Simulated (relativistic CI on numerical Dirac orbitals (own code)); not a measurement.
**Inner-shell lines of Pa77+**

Calculated at this level of theory: Dirac-Coulomb-Breit CI, separate exchange-only KLI orbitals for each configuration, model QED (radiative potential, 1s self-energy scaled to tabulated hydrogen-like ionisation energies), unscaled Slater integrals (own radial code, finite nucleus).

CI space (outside the closed core 1s2 2p6): 2s²3s²3p², 2s3s²3p³, 2s3s²3p²4p, 2s3s3p³4p, 2s²3s3p³, 2s3s3p⁴. Levels of other configurations are missing.

The table holds the strongest lines. The upper levels have an inner-shell vacancy. Auger decay, open to those above the ionisation limit, is not computed, and radiative decays to configurations outside the model are missing too. Absolute energies can be off by a few tenths of a per cent, so close lines can change order. LS names give the leading component, which can be well under half, for lower levels too. Brackets number the levels in order of energy.

```tsv
E (eV)	Upper	Lower	A (s⁻¹)	gA (s⁻¹)
16967.7	2s3s²3p³ ⁵S°2 [18]	2s²3s²3p² ³P2 [6]	5.48e+14	2.74e+15
16972.2	2s3s²3p³ ³P°2 [16]	2s²3s²3p² ¹D2 [3]	7.98e+14	3.99e+15
16978.0	2s3s²3p³ ³S°1 [19]	2s²3s²3p² ³P2 [6]	1.09e+15	3.27e+15
16978.2	2s3s3p⁴ ³D3 [34]	2s²3s3p³ ³P°2 [14]	1.05e+15	7.33e+15
16980.9	2s3s²3p³ ¹P°1 [17]	2s²3s²3p² ¹D2 [3]	1.37e+15	4.10e+15
16982.5	2s3s²3p³ ³D°3 [20]	2s²3s²3p² ³P2 [6]	1.06e+15	7.43e+15
16983.4	2s3s3p⁴ ⁵P3 [24]	2s²3s3p³ ⁵S°2 [8]	8.65e+14	6.05e+15
16984.2	2s3s²3p³ ³P°2 [16]	2s²3s²3p² ³P1 [2]	8.00e+14	4.00e+15
16993.0	2s3s²3p³ ¹D°2 [21]	2s²3s²3p² ³P2 [6]	5.32e+14	2.66e+15
17965.1	2s3s3p⁴ ³D1 [27]	2s²3s3p³ ¹P°1 [5]	1.42e+15	4.25e+15
17967.8	2s3s²3p³ ¹P°1 [17]	2s²3s²3p² ³P0 [1]	1.09e+15	3.28e+15
17973.1	2s3s3p⁴ ³P2 [25]	2s²3s3p³ ³P°2 [4]	1.42e+15	7.10e+15
17977.9	2s3s²3p³ ³S°1 [19]	2s²3s²3p² ³P1 [2]	1.36e+15	4.08e+15
17980.9	2s3s²3p³ ¹D°2 [21]	2s²3s²3p² ¹D2 [3]	1.40e+15	6.99e+15
17994.9	2s3s²3p³ ³P°2 [30]	2s²3s²3p² ³P2 [6]	8.43e+14	4.22e+15
18003.3	2s3s²3p³ ¹P°1 [31]	2s²3s²3p² ³P2 [6]	1.36e+15	4.07e+15
22124.1	2s3s3p³4p ³D3 [55]	2s²3s3p³ ³P°2 [4]	3.79e+14	2.65e+15
22155.3	2s3s²3p²4p ³D°3 [50]	2s²3s²3p² ¹D2 [3]	3.98e+14	2.79e+15
22183.3	2s3s²3p²4p ³D°3 [91]	2s²3s²3p² ³P2 [6]	4.11e+14	2.88e+15
22566.4	2s3s²3p²4p ¹F°3 [70]	2s²3s²3p² ¹D2 [3]	4.97e+14	3.48e+15
```

Timing: the run behind this needed 1.2 s on one thread (processor not recorded).
